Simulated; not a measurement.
Values are calculated unless marked as measured or tabulated.
All-electron atom: Og I in [Rn] 5f14 6d10 7s2 7p6 (a chosen configuration; the ground configuration is not known). Code: a radial shooting solver on a logarithmic mesh with Libxc functionals. Model: Dirac Kohn-Sham, exchange-only PBE, spin-unpolarised, spherical densities, finite nucleus; Fermi nuclear charge, rms radius 6.14 fm (estimated from 0.836 A^(1/3) + 0.57 fm).

Normalised radial functions P(r) = r R(r) (large component), r in bohr:

| r | 6d3/2 | 6d5/2 |
|---|---|---|
| 0.0004264 | 0.0000 | 0.0000 |
| 0.0005872 | 0.0001 | 0.0000 |
| 0.0008086 | 0.0001 | 0.0000 |
| 0.001114 | 0.0002 | 0.0000 |
| 0.001533 | 0.0004 | 0.0001 |
| 0.002112 | 0.0008 | 0.0002 |
| 0.002908 | 0.0015 | 0.0005 |
| 0.004005 | 0.0029 | 0.0011 |
| 0.005515 | 0.0058 | 0.0027 |
| 0.007595 | 0.0115 | 0.0062 |
| 0.01046 | 0.0229 | 0.0139 |
| 0.0144 | 0.0445 | 0.0298 |
| 0.01984 | 0.0828 | 0.0607 |
| 0.02732 | 0.1437 | 0.1137 |
| 0.03762 | 0.2229 | 0.1892 |
| 0.05181 | 0.2881 | 0.2634 |
| 0.07135 | 0.2656 | 0.2697 |
| 0.09825 | 0.0763 | 0.1210 |
| 0.1353 | -0.2360 | -0.1740 |
| 0.1863 | -0.3910 | -0.3745 |
| 0.2566 | -0.0901 | -0.1566 |
| 0.3534 | 0.4447 | 0.3638 |
| 0.4866 | 0.4824 | 0.5061 |
| 0.6702 | -0.2117 | -0.0823 |
| 0.9229 | -0.9236 | -0.8161 |
| 1.271 | -1.0039 | -1.0016 |
| 1.75 | -0.6117 | -0.6742 |
| 2.41 | -0.2302 | -0.2844 |
| 3.319 | -0.0522 | -0.0747 |
| 4.571 | -0.0064 | -0.0112 |
| 6.295 | -0.0004 | -0.0008 |
| 8.669 | 0.0000 | 0.0000 |

6d3/2: eigenvalue -38.112 eV, 3 radial nodes at r = 0.107, 0.271, 0.619 bohr, <r> = 1.26 bohr, 90 % of the charge inside 1.83 bohr. 6d5/2: eigenvalue -31.171 eV, 3 radial nodes at r = 0.113, 0.284, 0.649 bohr, <r> = 1.34 bohr, 90 % of the charge inside 1.96 bohr.

The run behind this took 0.2 s of wall time on one thread (processor not recorded).
